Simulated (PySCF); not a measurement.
**Steps of a relaxation of [Pr(NCS)2]+**

[Pr(NCS)2]+ (singlet in the valence; each metal's 4f electrons, 2 of them, lie in its core potential, out of spins and levels). PySCF 2.14.0, RKS PBE0, Pr lcecp-1-SVP with ECP48, N def2-SVP, C def2-SVP, S def2-SVP; non-relativistic Hamiltonian with scalar-relativistic core potentials where named; density fitting; no spin-orbit coupling. Origin of the start: template. Columns: position (Å) and force (eV/Å). Energies are counted from the last step; some of the 17 steps are shown. Forces carry noise of the integration grid, about 0.01 to 0.03 eV/Å.

Run from Python with OMP_NUM_THREADS=2. Where DIIS fails, smearing, a level shift and second-order steps follow.
It took 110 s on 2 threads of Arm Neoverse V1, with other jobs on the host, from the converged density of the start.

```xyz
7
step 0  E = 1.040 eV
Pr    0.0000    0.0000   -0.7752     0.00    0.00    2.09
N     2.2028    0.0000    0.2106    -4.21    0.00   -1.92
C     3.2890    0.0000    0.6967     3.47    0.00    1.67
S     4.7586    0.0000    1.3544    -1.73    0.00   -0.79
N    -2.2028    0.0000    0.2106     4.21    0.00   -1.92
C    -3.2890    0.0000    0.6967    -3.47    0.00    1.67
S    -4.7586    0.0000    1.3544     1.73    0.00   -0.79
```

```xyz
7
step 5  E = 0.051 eV
Pr    0.0000    0.0000   -0.9729     0.00    0.00    0.05
N     1.8583    0.0000    0.1676    -0.38    0.00   -0.16
C     2.9296    0.0000    0.7446     0.53    0.00    0.23
S     4.3259    0.0000    1.4485    -0.34    0.00   -0.11
N    -1.8583    0.0000    0.1676     0.38    0.00   -0.16
C    -2.9296    0.0000    0.7446    -0.53    0.00    0.23
S    -4.3259    0.0000    1.4485     0.34    0.00   -0.11
```

```xyz
7
step 11  E = 0.004 eV
Pr    0.0000    0.0000   -1.2414     0.00    0.00   -0.03
N     1.7773    0.0000   -0.0056     0.04    0.00   -0.01
C     2.7276    0.0000    0.7611    -0.27    0.00   -0.11
S     3.9314    0.0000    1.7394     0.21    0.00    0.14
N    -1.7773    0.0000   -0.0056    -0.04    0.00   -0.01
C    -2.7276    0.0000    0.7611     0.27    0.00   -0.11
S    -3.9314    0.0000    1.7394    -0.21    0.00    0.14
```

Task: Where does the relaxation end?

Result: It converges at step 16 in C2v:
```xyz
7
step 16  E = 0
Pr    0.0000    0.0000   -1.3105
N     1.7546    0.0000   -0.0451
C     2.6612    0.0000    0.7716
S     3.8262    0.0000    1.8029
N    -1.7546    0.0000   -0.0451
C    -2.6612    0.0000    0.7716
S    -3.8262    0.0000    1.8029
```

Task: How did the contacts change?

Result: 
```tsv
contact	start (Å)	end (Å)
Pr1–N2 (NCS)	2.413	2.163
Pr1–N5 (NCS)	2.413	2.163
```


An lcecp potential fixes the number of 4f electrons, so in runs with it no electron can move into or out of that shell.
